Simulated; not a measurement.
Values are calculated unless marked as measured or tabulated.
Task: Excited configurations of the einsteinium ion Es2+: one electron is placed in a higher orbital outside [Rn] 5f10. The ground configuration is [Rn] 5f11. Level of theory: scalar-relativistic Kohn-Sham, r2SCAN, spin-polarised, spherical densities, finite nucleus; open shells are filled with parallel spins first (spin-orbit coupling, left out, can overturn this in heavy ions); meta-GGA in the generalised Kohn-Sham scheme; Fermi nuclear charge, rms radius 5.85 fm (estimated from 0.836 A^(1/3) + 0.57 fm) (a radial shooting solver on a logarithmic mesh with Libxc functionals). Excitation = E - E(ground); binding = E(ion) - E, where the ion is the core of charge +3; n* = 3/sqrt(2 binding) in atomic units, and the quantum defect is n - n*.

outer orbital  excitation (eV)  binding (eV)     n*  quantum defect  eigenvalue (eV)  <r> (bohr)
6d                       5.737        18.973  2.540           3.460          -14.842       2.485
6f                      17.040         7.670  3.996           2.004           -6.142       5.913
7p                      10.081        14.628  2.893           4.107          -12.535       4.083
7d                      15.530         9.180  3.652           3.348           -7.695       5.911

Estimate the row for 7s.

Result: excitation (eV) 4.012; binding (eV) 20.698; n* 2.432; quantum defect 4.568; eigenvalue (eV) -17.904; <r> (bohr) 3.143. The Delta-SCF ionisation energy is 24.710 eV (NIST Atomic Spectra Database: 22.7 eV, semi-empirical). Self-interaction in the functional shifts the binding energies and quantum defects, so they are the method's values and not measured ones. Open shells are spherical and high-spin; term and fine-structure splittings are not resolved. Spin-orbit splitting is averaged out at the scalar-relativistic level.

Time and hardware: 7 timed runs behind this took 0.42 to 0.67 s of wall time each (median 0.43 s), on one thread (processor not recorded).
